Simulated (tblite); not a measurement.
Parent: `[CH2:1]=[C:2]1[CH2:3][C@H:4]1[O:5][SiH2:6][F:7]` with C3–C4–O5–Si6 147°, C4–O5–Si6–F7 64°, C4H7FOSi.

Structures optimised with GFN2-xTB, isolated species. One conformer each, not checked by frequencies here.

| coordinate of the parent | value |
| --- | --- |
| C1=C2 | 1.308 Å |
| C2–C3 | 1.468 Å |
| C3–C4 | 1.515 Å |
| C4–O5 | 1.388 Å |
| O5–Si6 | 1.607 Å |
| Si6–F7 | 1.612 Å |
| C2–C4 | 1.468 Å |
| C1–C2–C3 | 149.3° |
| C1–C2–C4 | 148.4° |
| C3–C2–C4 | 62.1° |
| C2–C3–C4 | 58.9° |
| C3–C4–O5 | 118.1° |
| C2–C4–C3 | 59.0° |
| C2–C4–O5 | 120.3° |
| C4–O5–Si6 | 133.4° |
| O5–Si6–F7 | 109.7° |

**Question.** How does the shared frame change in `[CH2:1]=[C:2]1[C@@H:3]([O:4][CH3:5])[C@@H:6]1[O:7][SiH2:8][F:9]` with C2–C3–O4–C5 152°, C3–C6–O7–Si8 -49°, C6–O7–Si8–F9 63°, C5H9FO2Si? Atoms pair as C1 = C1, C2 = C2, C3 = C3, C4 = C6, O5 = O7, Si6 = Si8, F7 = F9 (parent first).

**Answer.** 
| parent | relative | value in the relative | change |
| --- | --- | --- | --- |
| C1=C2 | C1=C2 | 1.308 Å | 0.000 |
| C2–C3 | C2–C3 | 1.469 Å | +0.001 |
| C3–C4 | C3–C6 | 1.527 Å | +0.012 |
| C4–O5 | C6–O7 | 1.383 Å | -0.005 |
| O5–Si6 | O7–Si8 | 1.608 Å | +0.001 |
| Si6–F7 | Si8–F9 | 1.614 Å | +0.002 |
| C2–C4 | C2–C6 | 1.471 Å | +0.003 |
| C1–C2–C3 | C1–C2–C3 | 148.8° | -0.5 |
| C1–C2–C4 | C1–C2–C6 | 148.6° | +0.2 |
| C3–C2–C4 | C3–C2–C6 | 62.6° | +0.5 |
| C2–C3–C4 | C2–C3–C6 | 58.8° | -0.1 |
| C3–C4–O5 | C3–C6–O7 | 121.3° | +3.2 |
| C2–C4–C3 | C2–C6–C3 | 58.7° | -0.3 |
| C2–C4–O5 | C2–C6–O7 | 122.7° | +2.4 |
| C4–O5–Si6 | C6–O7–Si8 | 133.1° | -0.3 |
| O5–Si6–F7 | O7–Si8–F9 | 110.2° | +0.5 |

Of the parent's bonds, C3–C4 changes most (+0.012 Å). Bonds of the relative outside the shared frame: C3–O4 1.391, O4–C5 1.411 Å. Point group C1 → C1.

**Question.** How does the shared frame change in `[CH2:1]=[C:2]1[C@@H:3]([C:4](=[O:5])[OH:6])[C@@H:7]1[O:8][SiH2:9][F:10]` with C2–C3–C4–O5 39°, C3–C4–O6–H 180°, C3–C7–O8–Si9 171°, C7–O8–Si9–F10 179°, C5H7FO3Si? Atoms pair as C1 = C1, C2 = C2, C3 = C3, C4 = C7, O5 = O8, Si6 = Si9, F7 = F10 (parent first).

**Answer.** 
```json
{"parent": "C1=C2", "relative": "C1=C2", "value in the relative": "1.306 Å", "change": "-0.002"}
{"parent": "C2–C3", "relative": "C2–C3", "value in the relative": "1.484 Å", "change": "+0.016"}
{"parent": "C3–C4", "relative": "C3–C7", "value in the relative": "1.534 Å", "change": "+0.019"}
{"parent": "C4–O5", "relative": "C7–O8", "value in the relative": "1.373 Å", "change": "-0.015"}
{"parent": "O5–Si6", "relative": "O8–Si9", "value in the relative": "1.612 Å", "change": "+0.005"}
{"parent": "Si6–F7", "relative": "Si9–F10", "value in the relative": "1.596 Å", "change": "-0.016"}
{"parent": "C2–C4", "relative": "C2–C7", "value in the relative": "1.457 Å", "change": "-0.011"}
{"parent": "C1–C2–C3", "relative": "C1–C2–C3", "value in the relative": "146.2°", "change": "-3.1"}
{"parent": "C1–C2–C4", "relative": "C1–C2–C7", "value in the relative": "150.9°", "change": "+2.5"}
{"parent": "C3–C2–C4", "relative": "C3–C2–C7", "value in the relative": "62.9°", "change": "+0.8"}
{"parent": "C2–C3–C4", "relative": "C2–C3–C7", "value in the relative": "57.7°", "change": "-1.2"}
{"parent": "C3–C4–O5", "relative": "C3–C7–O8", "value in the relative": "117.4°", "change": "-0.7"}
{"parent": "C2–C4–C3", "relative": "C2–C7–C3", "value in the relative": "59.4°", "change": "+0.4"}
{"parent": "C2–C4–O5", "relative": "C2–C7–O8", "value in the relative": "120.3°", "change": "0.0"}
{"parent": "C4–O5–Si6", "relative": "C7–O8–Si9", "value in the relative": "132.2°", "change": "-1.2"}
{"parent": "O5–Si6–F7", "relative": "O8–Si9–F10", "value in the relative": "100.0°", "change": "-9.7"}
```

Of the parent's bonds, C3–C4 changes most (+0.019 Å). Bonds of the relative outside the shared frame: C3–C4 1.479, C4=O5 1.204, C4–O6 1.340 Å. Point group C1 → C1.

**Question.** How does the shared frame change in `[CH2:1]=[C:2]1[C@@H:3]([OH:4])[C@@H:5]1[O:6][SiH2:7][F:8]` with C2–C3–O4–H -63°, C3–C5–O6–Si7 89°, C5–O6–Si7–F8 63°, C4H7FO2Si? Atoms pair as C1 = C1, C2 = C2, C3 = C3, C4 = C5, O5 = O6, Si6 = Si7, F7 = F8 (parent first).

**Answer.** 
| parent | relative | value in the relative | change |
| --- | --- | --- | --- |
| C1=C2 | C1=C2 | 1.308 Å | 0.000 |
| C2–C3 | C2–C3 | 1.476 Å | +0.008 |
| C3–C4 | C3–C5 | 1.519 Å | +0.004 |
| C4–O5 | C5–O6 | 1.382 Å | -0.006 |
| O5–Si6 | O6–Si7 | 1.611 Å | +0.004 |
| Si6–F7 | Si7–F8 | 1.610 Å | -0.002 |
| C2–C4 | C2–C5 | 1.470 Å | +0.002 |
| C1–C2–C3 | C1–C2–C3 | 148.6° | -0.7 |
| C1–C2–C4 | C1–C2–C5 | 149.3° | +0.9 |
| C3–C2–C4 | C3–C2–C5 | 62.1° | 0.0 |
| C2–C3–C4 | C2–C3–C5 | 58.8° | -0.1 |
| C3–C4–O5 | C3–C5–O6 | 119.4° | +1.3 |
| C2–C4–C3 | C2–C5–C3 | 59.2° | +0.2 |
| C2–C4–O5 | C2–C5–O6 | 119.7° | -0.6 |
| C4–O5–Si6 | C5–O6–Si7 | 131.9° | -1.5 |
| O5–Si6–F7 | O6–Si7–F8 | 109.5° | -0.2 |

Of the parent's bonds, C2–C3 changes most (+0.008 Å). Bonds of the relative outside the shared frame: C3–O4 1.392 Å. Point group C1 → C1.

**Question.** How does the shared frame change in `[CH2:1]=[C:2]1[C@@H:3]([O:4][CH2:5][CH3:6])[C@H:7]1[O:8][SiH2:9][F:10]` with C2–C3–O4–C5 -93°, C3–O4–C5–C6 64°, C3–C7–O8–Si9 12°, C7–O8–Si9–F10 170°, C6H11FO2Si? Atoms pair as C1 = C1, C2 = C2, C3 = C3, C4 = C7, O5 = O8, Si6 = Si9, F7 = F10 (parent first).

**Answer.** 
| parent | relative | value in the relative | change |
| --- | --- | --- | --- |
| C1=C2 | C1=C2 | 1.309 Å | +0.001 |
| C2–C3 | C2–C3 | 1.479 Å | +0.011 |
| C3–C4 | C3–C7 | 1.520 Å | +0.005 |
| C4–O5 | C7–O8 | 1.368 Å | -0.020 |
| O5–Si6 | O8–Si9 | 1.620 Å | +0.013 |
| Si6–F7 | Si9–F10 | 1.609 Å | -0.003 |
| C2–C4 | C2–C7 | 1.473 Å | +0.005 |
| C1–C2–C3 | C1–C2–C3 | 150.6° | +1.3 |
| C1–C2–C4 | C1–C2–C7 | 147.2° | -1.2 |
| C3–C2–C4 | C3–C2–C7 | 62.0° | -0.1 |
| C2–C3–C4 | C2–C3–C7 | 58.8° | -0.1 |
| C3–C4–O5 | C3–C7–O8 | 119.3° | +1.2 |
| C2–C4–C3 | C2–C7–C3 | 59.2° | +0.2 |
| C2–C4–O5 | C2–C7–O8 | 120.2° | -0.1 |
| C4–O5–Si6 | C7–O8–Si9 | 128.3° | -5.1 |
| O5–Si6–F7 | O8–Si9–F10 | 97.8° | -11.9 |

Of the parent's bonds, C4–O5 changes most (-0.020 Å). Bonds of the relative outside the shared frame: C3–O4 1.391, O4–C5 1.415, C5–C6 1.523 Å. Point group C1 → C1.

**Question.** How does the shared frame change in `[CH2:1]=[C:2]1[C@@H:3]([O:4][CH:5]=[O:6])[C@@H:7]1[O:8][SiH2:9][F:10]` with C2–C3–O4–C5 164°, C3–O4–C5–O6 0°, C3–C7–O8–Si9 83°, C7–O8–Si9–F10 68°, C5H7FO3Si? Atoms pair as C1 = C1, C2 = C2, C3 = C3, C4 = C7, O5 = O8, Si6 = Si9, F7 = F10 (parent first).

**Answer.** 
```
   parent    relative  value in the relative  change
    C1=C2       C1=C2                1.308 Å   0.000
    C2–C3       C2–C3                1.469 Å  +0.001
    C3–C4       C3–C7                1.523 Å  +0.008
    C4–O5       C7–O8                1.378 Å  -0.010
   O5–Si6      O8–Si9                1.620 Å  +0.013
   Si6–F7     Si9–F10                1.611 Å  -0.001
    C2–C4       C2–C7                1.470 Å  +0.002
 C1–C2–C3    C1–C2–C3                 147.7°    -1.6
 C1–C2–C4    C1–C2–C7                 149.9°    +1.5
 C3–C2–C4    C3–C2–C7                  62.4°    +0.3
 C2–C3–C4    C2–C3–C7                  58.8°    -0.1
 C3–C4–O5    C3–C7–O8                 118.9°    +0.8
 C2–C4–C3    C2–C7–C3                  58.8°    -0.2
 C2–C4–O5    C2–C7–O8                 120.8°    +0.5
C4–O5–Si6   C7–O8–Si9                 129.7°    -3.7
O5–Si6–F7  O8–Si9–F10                 108.1°    -1.6
```

Of the parent's bonds, O5–Si6 changes most (+0.013 Å). Bonds of the relative outside the shared frame: C3–O4 1.415, O4–C5 1.325, C5=O6 1.195 Å. Point group C1 → C1.

All values are computed, not measured.

Timing: 6 timed runs behind this (GFN2-xTB geometry optimisation; inputs of 14 to 21 atoms) needed 0.62 to 3.6 s of wall time each (median 1.3 s), on one thread of Arm Neoverse N1. The hosts were shared, so the times are rough.
